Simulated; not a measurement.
The input:
Input:
```yaml
crystal:
  periodic: [false, false, false]
  atoms:
    - {symbol: B, position_ang: [-0.00012924, 0.00017465, -0.01065182]}
    - {symbol: Cl, position_ang: [0.02666439, 1.72290836, 0.02897049]}
    - {symbol: Cl, position_ang: [1.47887022, -0.88426276, -0.03139692]}
    - {symbol: Cl, position_ang: [-1.50549659, -0.83869697, 0.00555932]}
basis:
  gaussian:
    orbitals: STO-3G
hamiltonian:
  xc: hf
```

Give the number of basis functions at the level HF/STO-3G.

32

Estimate the total energy that HF/STO-3G returns for this input.

-1388.2256 Eh
